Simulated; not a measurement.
# Which is lower?

Two relaxed structures of CH₃FSi₂, singlet (PBE0-D4/def2-TZVP; forces vanish, vibrations not checked).

A:

C1  (-0.938, 0.163, -0.564)
Si2  (-2.036, -1.096, -0.238)
Si3  (0.678, 0.067, 0.282)
F4  (0.633, -1.280, 1.174)
H5  (-1.105, 1.015, -1.222)
H6  (0.936, 1.196, 1.213)
H7  (1.832, -0.066, -0.645)
(Å)

B:

| atom | x (Å) | y (Å) | z (Å) |
| --- | --- | --- | --- |
| C1 | -0.9490 | 0.1433 | 0.0622 |
| Si2 | -1.0609 | -1.1006 | -1.2720 |
| Si3 | 0.6497 | 0.2462 | -0.6314 |
| F4 | 0.2560 | -1.6873 | 2.1810 |
| H5 | -1.6318 | 0.5499 | 0.8002 |
| H6 | 1.6996 | 1.1941 | -0.1591 |
| H7 | -0.1304 | -1.1941 | 1.4892 |

Basis: def2-TZVPP; cores frozen in the correlated methods. B3LYP uses VWN-RPA correlation.

Task: Which structure is lower at CCSD(T), and by how much? (An estimate is asked for; the value comes from the calculation.)

Result: By the calculation: A, by 58.96 kcal/mol (electronic energy, against the other). By their contacts, A is CH₃FSi₂ ([F][SiH2][CH][Si]) and B is a complex of CH₂Si₂ ([CH]1[Si][SiH]1) + HF.

All methods give the same order:

```tsv
method	E(B) − E(A) (kcal/mol)
PBE-D4	50.66
r2SCAN-D4	57.77
PBE0-D4	54.76
B3LYP-D4	59.63
wB97M-V	60.29
HF	71.87
MP2	58.75
CCSD	61.84
CCSD(T)	58.96
```

The T1 diagnostic stays at or below 0.015.

Labels in which every atom is bracketed show which atoms are joined, not bond orders.

For scale, one of the runs: CCSD(T)/def2-TZVPP, 188 basis functions, launched by `dft run in.yaml --threads 2 --pin off --events-out ev --progress --plain --max-ram 4352MiB`. Time: 26 s of wall clock on 2 CPU threads of an Intel Xeon Platinum 8488C; the host was shared. Peak host memory: 1.9 GiB.
